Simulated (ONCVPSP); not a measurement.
**Building the ONCV potential for iridium (Ir) (PBE, fully relativistic).**

ONCVPSP 4.0.1 was run on this input:

```
# ATOM AND REFERENCE CONFIGURATION
# atsym  z   nc   nv     iexc    psfile
  Ir 77.00    9    5        4      upf
#
#   n    l    f
    1    0    2.00
    2    0    2.00
    2    1    6.00
    3    0    2.00
    3    1    6.00
    3    2   10.00
    4    0    2.00
    4    1    6.00
    4    2   10.00
    4    3   14.00
    5    0    2.00
    5    1    6.00
    5    2    7.00
    6    0    1.50
#
# PSEUDOPOTENTIAL AND OPTIMIZATION
# lmax
    3
#
#   l,   rc,      ep,       ncon, nbas, qcut
    0    1.65    0.00    3    7    5.70
    1    1.70    0.00    4    8    8.70
    2    2.50    0.00    4    8    7.30
    3    1.05    0.00    4    9   17.40
#
# LOCAL POTENTIAL
# lloc, lpopt,  rc(5),   dvloc0
    3    5    1.05    0.00
#
# VANDERBILT-KLEINMAN-BYLANDER PROJECTORs
# l, nproj, debl
    0    2    1.70
    1    2    3.10
    2    1    0.80
    3    0    0.40
#
# MODEL CORE CHARGE
# icmod, fcfact, rcfact
    3    2.75    1.30
#
# LOG DERIVATIVE ANALYSIS
# epsh1, epsh2, depsh
   -5.00    5.00    0.04
#
# OUTPUT GRID
# rlmax, drl
    6.00    0.01
#
# TEST CONFIGURATIONS
# ncnf
    4
# nvcnf
#   n    l    f
    5
    4    3   14.00
    5    0    2.00
    5    1    6.00
    5    2    7.00
    6    0    2.00
#
    5
    4    3   14.00
    5    0    2.00
    5    1    6.00
    5    2    7.00
    6    0    1.00
#
    5
    4    3   14.00
    5    0    2.00
    5    1    6.00
    5    2    7.00
    6    0    0.00
#
    5
    4    3   14.00
    5    0    1.00
    5    1    6.00
    5    2    7.00
    6    0    2.00
#
```

Command:

```bash
oncvpspr.x < Ir.dat > Ir.out
```

Output (shortened: citation, most of the input echo, consistency checks and plot data are left out):

```
ONCVPSP  (Optimized Norm-Conservinng Vanderbilt PSeudopotential)
relativistic version 4.0.1

#   n    l    f        energy (Ha)
    1    0    2.00    -2.7938755D+03
    2    0    2.00    -4.8848439D+02
    2    1    6.00    -4.0805212D+02    -4.6787315D+02
    3    0    2.00    -1.1435455D+02
    3    1    6.00    -9.2036375D+01    -1.0513499D+02
    3    2   10.00    -7.3840687D+01    -7.6670700D+01
    4    0    2.00    -2.4510337D+01
    4    1    6.00    -1.7524511D+01    -2.0622261D+01
    4    2   10.00    -1.0584082D+01    -1.1158987D+01
    4    3   14.00    -2.3752361D+00    -2.4898559D+00
    5    0    2.00    -3.7395419D+00
    5    1    6.00    -2.0212064D+00    -2.5200718D+00
    5    2    7.00    -3.9043868D-01    -4.3614721D-01
    6    0    1.50    -3.6221474D-01

Reference configufation results
  iterations    25
  all-electron total energy (Ha)   -1.78578794D+04

Begin loop to  construct optimized pseudo wave functions
and semi-local pseudopoentials for all angular momenta

Calculating optimized projector #   1

 for l=   0

    Fraction of norm inside rc  0.967417
    Optimizing pswf for qcut=   5.69 a_B^-1,  ecut=  16.21 Ha
    Residual kinetic energy error=  1.11D-04 Ha

    Energy error per electron        Cutoff
         Ha          eV             Ha
         0.01000     0.27211        5.74
         0.00100     0.02721       11.54
         0.00010     0.00272       17.46
         0.00001     0.00027       72.36

Calculating optimized projector #   2

 for l=   0

    Fraction of norm inside rc  0.086903
    Optimizing pswf for qcut=   5.69 a_B^-1,  ecut=  16.21 Ha
    Residual kinetic energy error=  2.51D-04 Ha

    Energy error per electron        Cutoff
         Ha          eV             Ha
         0.01000     0.27211        5.27
         0.00100     0.02721       13.07
         0.00010     0.00272       25.15
         0.00001     0.00027       67.68

   Wellstate for l =  1  n =  7 kap= -2
     eigenvalue =   1.0788
     asymptotic potential =   1.5788
     half-point radius =  4.0682

Calculating optimized projector #   1

 for l=   1

    Fraction of norm inside rc  0.902896
    Optimizing pswf for qcut=   8.69 a_B^-1,  ecut=  37.79 Ha
    Residual kinetic energy error=  1.96D-07 Ha

    Energy error per electron        Cutoff
         Ha          eV             Ha
         0.01000     0.27211        9.99
         0.00100     0.02721       22.49
         0.00010     0.00272       28.38
         0.00001     0.00027       32.22

Calculating optimized projector #   2

 for l=   1

    Fraction of norm inside rc  0.067641
    Optimizing pswf for qcut=   8.69 a_B^-1,  ecut=  37.79 Ha
    Residual kinetic energy error=  7.73D-07 Ha

    Energy error per electron        Cutoff
         Ha          eV             Ha
         0.01000     0.27211        8.98
         0.00100     0.02721       21.61
         0.00010     0.00272       28.72
         0.00001     0.00027       33.23

   Wellstate for l =  1  n =  7 kap=  1
     eigenvalue =   0.5799

Calculating optimized projector #   1

 for l=   1

    Fraction of norm inside rc  0.944198
    Optimizing pswf for qcut=   8.69 a_B^-1,  ecut=  37.79 Ha
    Residual kinetic energy error=  1.11D-07 Ha

    Energy error per electron        Cutoff
         Ha          eV             Ha
         0.01000     0.27211       12.04
         0.00100     0.02721       14.95
         0.00010     0.00272       25.14
         0.00001     0.00027       30.59

Calculating optimized projector #   2

 for l=   1

    Fraction of norm inside rc  0.083311
    Optimizing pswf for qcut=   8.69 a_B^-1,  ecut=  37.79 Ha
    Residual kinetic energy error=  9.13D-07 Ha

    Energy error per electron        Cutoff
         Ha          eV             Ha
         0.01000     0.27211       10.60
         0.00100     0.02721       14.45
         0.00010     0.00272       27.68
         0.00001     0.00027       33.01

Calculating optimized projector #   1

 for l=   2

    Fraction of norm inside rc  0.860942
    Optimizing pswf for qcut=   7.30 a_B^-1,  ecut=  26.66 Ha
    Residual kinetic energy error=  4.49D-09 Ha

    Energy error per electron        Cutoff
         Ha          eV             Ha
         0.01000     0.27211       12.31
         0.00100     0.02721       15.73
         0.00010     0.00272       18.62
         0.00001     0.00027       21.13

Calculating optimized projector #   1

 for l=   2

    Fraction of norm inside rc  0.883956
    Optimizing pswf for qcut=   7.30 a_B^-1,  ecut=  26.66 Ha
    Residual kinetic energy error=  5.53D-09 Ha

    Energy error per electron        Cutoff
         Ha          eV             Ha
         0.01000     0.27211       12.63
         0.00100     0.02721       16.06
         0.00010     0.00272       18.90
         0.00001     0.00027       21.33

Calculating optimized projector #   1

 for l=   3

    Fraction of norm inside rc  0.955264
    Optimizing pswf for qcut=  17.38 a_B^-1,  ecut= 151.10 Ha
    Residual kinetic energy error=  6.20D-06 Ha

    Energy error per electron        Cutoff
         Ha          eV             Ha
         0.01000     0.27211      115.46
         0.00100     0.02721      129.13
         0.00010     0.00272      138.96
         0.00001     0.00027      149.83

Calculating optimized projector #   1

 for l=   3

    Fraction of norm inside rc  0.958545
    Optimizing pswf for qcut=  17.38 a_B^-1,  ecut= 151.10 Ha
    Residual kinetic energy error=  6.45D-06 Ha

    Energy error per electron        Cutoff
         Ha          eV             Ha
         0.01000     0.27211      115.70
         0.00100     0.02721      129.31
         0.00010     0.00272      139.12
         0.00001     0.00027      150.04

Construct Vanderbilt / Kleinmman-Bylander projectors

B matrix Hermiticity error, ll=  0  kap= -1
   1   2    5.7020D-04

  Orthonormal projector coefficients  4.0691E+01  4.7683E+00

B matrix Hermiticity error, ll=  1  kap= -2
   1   2   -4.1732D-04

  Orthonormal projector coefficients  3.3776E+01  4.1607E+00

B matrix Hermiticity error, ll=  1  kap=  1
   1   2   -5.2396D-04

  Orthonormal projector coefficients  3.4348E+01  1.1915E+01

 Orthonormal scalar projector coefficients, l =  1
  3.3932E+01  6.6964E+00  5.9084E-02  2.4663E-02

 Orthonormal spin-orbit projector coefficients, l =  1
 -5.3771E+00 -1.5504E+00  1.2492E+00  1.2717E-01

 Orthonormal scalar projector coefficients, l =  2
  3.1566E+01  3.5681E-03

 Orthonormal spin-orbit projector coefficients, l =  2
 -1.3733E+00  5.4678E-02

 Orthonormal scalar projector coefficients, l =  3

 Orthonormal spin-orbit projector coefficients, l =  3

Model core correction analysis
  based on d2Exc/dn_idn_j

d2excae - all-electron derivatives

   -2.485269D-02   -9.195623D-03   -6.397859D-03   -2.434323D-03
   -7.822455D-04
   -9.195578D-03   -2.274521D-02   -1.945113D-02   -9.466328D-03
   -1.447027D-03
   -6.397839D-03   -1.945116D-02   -1.876406D-02   -1.169180D-02
   -2.107332D-03
   -2.434321D-03   -9.466358D-03   -1.169181D-02   -1.339567D-02
   -8.867570D-03
   -7.822445D-04   -1.447005D-03   -2.107222D-03   -8.866978D-03
   -2.076916D-02

d2excps - pseudofunction derivatives with no core correction

   -4.846402D-02   -2.338543D-02   -1.253091D-02   -3.191460D-03
   -1.934669D-03
   -2.338565D-02   -2.605948D-02   -2.261634D-02   -1.132576D-02
   -1.739038D-03
   -1.253091D-02   -2.261618D-02   -2.492290D-02   -1.598206D-02
   -2.463019D-03
   -3.191455D-03   -1.132574D-02   -1.598206D-02   -1.879312D-02
   -1.142364D-02
   -1.934688D-03   -1.738470D-03   -2.462667D-03   -1.142231D-02
   -2.608237D-02

rms 2nd derivative error    6.993606E-03

rmatch, rhocmatch    0.5186  146.9900

Teter function model core charge with specified parameters

d2excps - pseudofunction derivatives with core correction

   -3.859610D-02   -1.929740D-02   -1.146194D-02   -3.101251D-03
   -1.509583D-03
   -1.929742D-02   -2.321833D-02   -2.197270D-02   -1.124952D-02
   -1.441728D-03
   -1.146192D-02   -2.197261D-02   -2.464635D-02   -1.593458D-02
   -2.404454D-03
   -3.101246D-03   -1.124949D-02   -1.593457D-02   -1.878350D-02
   -1.141782D-02
   -1.509587D-03   -1.441621D-03   -2.404101D-03   -1.141649D-02
   -2.605066D-02

rms 2nd derivative error    4.924298E-03

Pseudoatom total energy -470.148825

Diagnostic tests using Vanderbilt-Kleinman-Bylander pseudopotentials
  relativistic with J = L +/- 1/2 projectors

   l  kap   rcore       rmatch      e in        delta e    norm test   slope test

   0  -1   1.6553017   1.7055602  -3.7395419   0.0000430   1.0003253   1.0003146
   0  -1   1.6553017   1.7055602  -0.3622147   0.0000169   1.0000807   1.0000030

   1  -2   1.7055602   1.7573447  -2.0212064   0.0000040   1.0001929   1.0002043
   1   1   1.7055602   1.7573447  -2.5200718   0.0000266   1.0002985   1.0002990
   1  -2   1.7055602   1.7573447   1.0787936   0.0000543   1.0002982   1.0002982
   1   1   1.7055602   1.7573447   1.0187414   0.0000686   1.0002177   1.0002177

   2  -3   2.5011390   2.5770790  -0.3904387  -0.0000011   0.9999965   1.0000066
   2   2   2.5011390   2.5770790  -0.4361472  -0.0000001   0.9999997   0.9999996

   3  -4   1.0505836   1.0824816  -2.3752361  -0.0488000   1.0126519   1.0036077
   3   3   1.0505836   1.0824816  -2.4898559   0.0658198   0.9832997   0.9951261

Diagnostic tests using Vanderbilt-Kleinman-Bylander pseudopotentials
  relativistic with scalar and spin-orbit non-local projectors

   l  kap   rcore       rmatch      e in        delta e    norm test   slope test

   0  -1   1.6553017   1.7055602  -3.7395419   0.0000430   1.0003253   1.0003146
   0  -1   1.6553017   1.7055602  -0.3622147   0.0000169   1.0000807   1.0000030

   1  -2   1.7055602   1.7573447  -2.0212064  -0.0097842   1.0037829   0.9998657
   1   1   1.7055602   1.7573447  -2.5200718  -0.0113768   1.0041235   1.0007887
   1  -2   1.7055602   1.7573447   1.0787936  -0.0102544   0.9988556   0.9988556
   1   1   1.7055602   1.7573447   1.0187414  -0.0064559   0.9991431   0.9991431

   2  -3   2.5011390   2.5770790  -0.3904387  -0.0011004   1.0014226   0.9994048
   2   2   2.5011390   2.5770790  -0.4361472  -0.0012105   1.0015632   0.9996377

   3  -4   1.0505836   1.0824816  -2.3752361  -0.0488000   1.0126519   1.0036077
   3   3   1.0505836   1.0824816  -2.4898559   0.0658198   0.9832997   0.9951261

Ghost test for J = L + 1/2

 Testing for bound ghosts
   n   l    E NL Schr. Eq   E Basis Diag.   E Cutoff

       0                      -19.968739     69.71  WARNING - GHOST(-)
   1   0       -3.739499       -3.732341     69.71
   2   0       -0.362198       -0.327642     69.71

       1                       -7.679700    104.76  WARNING - GHOST(-)
   2   1       -2.021202       -2.018641    104.76

   3   2       -0.390440       -0.377613     41.44

 Testing for highly-localized positive-energy ghosts
       l    <radius>/rc     E Basis Diag.   E Cutoff

       2        0.281644        8.082486     41.44  WARNING - GHOST(+)

Ghost test for J = L - 1/2

 Testing for bound ghosts
   n   l    E NL Schr. Eq   E Basis Diag.   E Cutoff

       0                      -19.968739     69.71  WARNING - GHOST(-)
   1   0       -3.739499       -3.732341     69.71
   2   0       -0.362198       -0.327642     69.71

       1                       -4.887986    104.76  WARNING - GHOST(-)
   2   1       -2.520045       -2.517110    104.76

   3   2       -0.436147       -0.421493     41.44

 Testing for highly-localized positive-energy ghosts
       l    <radius>/rc     E Basis Diag.   E Cutoff

       2        0.749251        9.909430     41.44  WARNING - GHOST(+)

Test configuration 0

   n   l kap    f        eae           eps        diff
   1   0  -1  2.0000-2793.87545211
   2   0  -1  2.0000 -488.48439204
   2   1  -2  4.0000 -408.05211909
   2   1   1  2.0000 -467.87315191
   3   0  -1  2.0000 -114.35455109
   3   1  -2  4.0000  -92.03637453
   3   1   1  2.0000 -105.13499411
   3   2  -3  6.0000  -73.84068712
   3   2   2  4.0000  -76.67069966
   4   0  -1  2.0000  -24.51033722
   4   1  -2  4.0000  -17.52451102
   4   1   1  2.0000  -20.62226076
   4   2  -3  6.0000  -10.58408182
   4   2   2  4.0000  -11.15898654
   4   3  -4  8.0000   -2.37523612   -2.42403610   -4.88E-02
   4   3   3  6.0000   -2.48985589   -2.42403609    6.58E-02
   5   0  -1  2.0000   -3.73954194   -3.73949894    4.30E-05
   5   1  -2  4.0000   -2.02120637   -2.02120236    4.01E-06
   5   1   1  2.0000   -2.52007177   -2.52004520    2.66E-05
   5   2  -3  4.2000   -0.39043868   -0.39043976   -1.08E-06
   5   2   2  2.8000   -0.43614721   -0.43614735   -1.34E-07
   6   0  -1  1.5000   -0.36221474   -0.36219780    1.69E-05

    Total energies and differences
      AE_ref= -1.78578794E+04  AE_tst= -1.78578794E+04  dif=  0.00E+00
      PS_ref= -4.70148825E+02  PS_tst= -4.70148825E+02  dif= -2.61E-12
      PSP excitation error=  2.61E-12

Test configuration 1

   n   l kap    f        eae           eps        diff
   1   0  -1  2.0000-2793.72767148
   2   0  -1  2.0000 -488.33786640
   2   1  -2  4.0000 -407.90558693
   2   1   1  2.0000 -467.72653084
   3   0  -1  2.0000 -114.20784811
   3   1  -2  4.0000  -91.88966677
   3   1   1  2.0000 -104.98829656
   3   2  -3  6.0000  -73.69407131
   3   2   2  4.0000  -76.52409295
   4   0  -1  2.0000  -24.36350423
   4   1  -2  4.0000  -17.37769571
   4   1   1  2.0000  -20.47543579
   4   2  -3  6.0000  -10.43731479
   4   2   2  4.0000  -11.01221361
   4   3  -4  8.0000   -2.22844932   -2.27491962   -4.65E-02
   4   3   3  6.0000   -2.34307184   -2.27491961    6.82E-02
   5   0  -1  2.0000   -3.59227706   -3.59113736    1.14E-03
   5   1  -2  4.0000   -1.87320977   -1.87304092    1.69E-04
   5   1   1  2.0000   -2.37243938   -2.37202502    4.14E-04
   5   2  -3  4.2000   -0.24542736   -0.24547586   -4.85E-05
   5   2   2  2.8000   -0.29041733   -0.29043720   -1.99E-05
   6   0  -1  2.0000   -0.23297432   -0.23290198    7.23E-05

    Total energies and differences
      AE_ref= -1.78578794E+04  AE_tst= -1.78580279E+04  dif= -1.48E-01
      PS_ref= -4.70148825E+02  PS_tst= -4.70297268E+02  dif= -1.48E-01
      PSP excitation error= -2.51E-05

Test configuration 2

   n   l kap    f        eae           eps        diff
   1   0  -1  2.0000-2794.03447519
   2   0  -1  2.0000 -488.64191363
   2   1  -2  4.0000 -408.20964961
   2   1   1  2.0000 -468.03079126
   3   0  -1  2.0000 -114.51220860
   3   1  -2  4.0000  -92.19403609
   3   1   1  2.0000 -105.29264947
   3   2  -3  6.0000  -73.99825084
   3   2   2  4.0000  -76.82825502
   4   0  -1  2.0000  -24.66810764
   4   1  -2  4.0000  -17.68225593
   4   1   1  2.0000  -20.78002137
   4   2  -3  6.0000  -10.74176551
   4   2   2  4.0000  -11.31667910
   4   3  -4  8.0000   -2.53291403   -2.58453689   -5.16E-02
   4   3   3  6.0000   -2.64753337   -2.58453688    6.30E-02
   5   0  -1  2.0000   -3.89755128   -3.89889025   -1.34E-03
   5   1  -2  4.0000   -2.17977734   -2.18002524   -2.48E-04
   5   1   1  2.0000   -2.67838227   -2.67887274   -4.90E-04
   5   2  -3  4.2000   -0.54489759   -0.54487782    1.98E-05
   5   2   2  2.8000   -0.59142284   -0.59143166   -8.82E-06
   6   0  -1  1.0000   -0.49866157   -0.49876695   -1.05E-04

    Total energies and differences
      AE_ref= -1.78578794E+04  AE_tst= -1.78576645E+04  dif=  2.15E-01
      PS_ref= -4.70148825E+02  PS_tst= -4.69933862E+02  dif=  2.15E-01
      PSP excitation error= -1.81E-05

Test configuration 3

   n   l kap    f        eae           eps        diff
   1   0  -1  2.0000-2794.38210889
   2   0  -1  2.0000 -488.98582393
   2   1  -2  4.0000 -408.55358581
   2   1   1  2.0000 -468.37500526
   3   0  -1  2.0000 -114.85621626
   3   1  -2  4.0000  -92.53804862
   3   1   1  2.0000 -105.63666545
   3   2  -3  6.0000  -74.34205894
   3   2   2  4.0000  -77.17205024
   4   0  -1  2.0000  -25.01226425
   4   1  -2  4.0000  -18.02633638
   4   1   1  2.0000  -21.12415311
   4   2  -3  6.0000  -11.08568417
   4   2   2  4.0000  -11.66062511
   4   3  -4  8.0000   -2.87672605   -2.93552045   -5.88E-02
   4   3   3  6.0000   -2.99135331   -2.93552045    5.58E-02
   5   0  -1  2.0000   -4.24141957   -4.24645179   -5.03E-03
   5   1  -2  4.0000   -2.52400185   -2.52509021   -1.09E-03
   5   1   1  2.0000   -3.02253569   -3.02451958   -1.98E-03
   5   2  -3  4.2000   -0.87762811   -0.87770568   -7.76E-05
   5   2   2  2.8000   -0.92603720   -0.92620410   -1.67E-04
   6   0  -1  0.0000   -0.78930793   -0.78930793    0.00E+00

    Total energies and differences
      AE_ref= -1.78578794E+04  AE_tst= -1.78570223E+04  dif=  8.57E-01
      PS_ref= -4.70148825E+02  PS_tst= -4.69291363E+02  dif=  8.57E-01
      PSP excitation error= -3.52E-04

Test configuration 4

   n   l kap    f        eae           eps        diff
   1   0  -1  2.0000-2794.35208733
   2   0  -1  2.0000 -488.93371095
   2   1  -2  4.0000 -408.50192744
   2   1   1  2.0000 -468.32541942
   3   0  -1  2.0000 -114.79409112
   3   1  -2  4.0000  -92.47583551
   3   1   1  2.0000 -105.57515207
   3   2  -3  6.0000  -74.28013598
   3   2   2  4.0000  -77.11037412
   4   0  -1  2.0000  -24.94931492
   4   1  -2  4.0000  -17.96307897
   4   1   1  2.0000  -21.06111972
   4   2  -3  6.0000  -11.02088605
   4   2   2  4.0000  -11.59615597
   4   3  -4  8.0000   -2.80451593   -2.91823803   -1.14E-01
   4   3   3  6.0000   -2.91970270   -2.91823803    1.46E-03
   5   0  -1  1.0000   -4.11397732   -4.15512849   -4.12E-02
   5   1  -2  4.0000   -2.36457459   -2.37585830   -1.13E-02
   5   1   1  2.0000   -2.88006807   -2.89754077   -1.75E-02
   5   2  -3  4.2000   -0.66692659   -0.66472372    2.20E-03
   5   2   2  2.8000   -0.71983489   -0.71722109    2.61E-03
   6   0  -1  2.0000   -0.54648007   -0.54919267   -2.71E-03

    Total energies and differences
      AE_ref= -1.78578794E+04  AE_tst= -1.78541817E+04  dif=  3.70E+00
      PS_ref= -4.70148825E+02  PS_tst= -4.66431545E+02  dif=  3.72E+00
      PSP excitation error= -1.95E-02
```

Note: ghosts flagged at negative energy: s at -543.4 eV, p3/2 at -209.0 eV, p1/2 at -133.0 eV; GHOST(+) flagged for d5/2 at 219.9 eV, d3/2 at 269.6 eV. A true bound ghost makes a file unfit for plane-wave use. The potential misses its own reference levels by up to 1.8 eV, so it is not fit for use.

The run took about 5.9 s on one core of a shared server CPU.
